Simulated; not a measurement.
Ligand exchange: CH6O2Sn + CH4GeO2 → CH6O3Sn + CH4GeO

Species: CH6O2Sn `C[O][SnH2][OH]`, singlet; CH4GeO2 `C[O][Ge][OH]`, singlet; CH6O3Sn `C[O][SnH]([OH])[OH]`, singlet; CH4GeO `C[O][GeH]`, singlet. The partners trade H for OH: Sn–H and Ge–OH bonds give way to Sn–OH and Ge–H.

Shapes, held fixed at every level: PBE0-D4/def2-TZVP. Flexible molecules stand in one conformer, not always the lowest. Programs: an electronic-structure code. Electronic energies: no zero-point or thermal term.

```json
{"level": "HF/def2-TZVPP", "kind": "Hartree–Fock", "ΔE (kJ/mol)": "+66.1", "less CCSD(T)/def2-TZVPP": "+0.5"}
{"level": "PBE-D4/def2-TZVPP", "kind": "GGA", "ΔE (kJ/mol)": "+67.7", "less CCSD(T)/def2-TZVPP": "+2.1"}
{"level": "B3LYP-D4/def2-TZVPP", "kind": "global hybrid", "ΔE (kJ/mol)": "+68.5", "less CCSD(T)/def2-TZVPP": "+2.9"}
{"level": "wB97M-V/def2-TZVPP", "kind": "range-separated hybrid", "ΔE (kJ/mol)": "+70.0", "less CCSD(T)/def2-TZVPP": "+4.4"}
{"level": "wB97X-V/def2-TZVPP", "kind": "range-separated hybrid", "ΔE (kJ/mol)": "+68.4", "less CCSD(T)/def2-TZVPP": "+2.8"}
{"level": "B2PLYP/def2-TZVPP", "kind": "double hybrid", "ΔE (kJ/mol)": "+68.1", "less CCSD(T)/def2-TZVPP": "+2.5"}
{"level": "MP2/def2-TZVPP", "kind": "perturbation theory", "ΔE (kJ/mol)": "+69.1", "less CCSD(T)/def2-TZVPP": "+3.5"}
{"level": "CCSD(T)/def2-TZVPP", "kind": "coupled cluster or CI", "ΔE (kJ/mol)": "+65.6", "less CCSD(T)/def2-TZVPP": "0.0"}
```

The highest level, CCSD(T)/def2-TZVPP, gives ΔE = +65.6 kJ/mol; the levels span +65.6 to +70.0. The column of differences is taken from that level and isn't an error. No measured value is set beside it here. For atoms past krypton def2 sets carry core potentials with scalar relativity. Relativity is left out for Ge unless named. Correlated rows may include outer-core shells of Ge, Sn, which these sets cover unevenly.

Run times: 27 timed runs behind this (inputs of 7 to 11 atoms) took 1.6 s to 2.8 min of wall time each (median 6.5 s), on 2 to 4 threads of AMD EPYC 7R13 or Intel Xeon Platinum 8581C (where recorded), plus one NVIDIA H100 GPU for 2 of the runs. Among them: PBE-D4/def2-TZVPP single point (4 runs), 1.6 to 3.2 s each on 2 to 4 threads; PBE0-D4/def2-TZVP vibrational analysis (3 runs), 74 s to 2.8 min each on 2 to 4 threads. This isn't a like-for-like benchmark. Some hosts and some GPUs were shared, so the times are rough. The program was a development build.
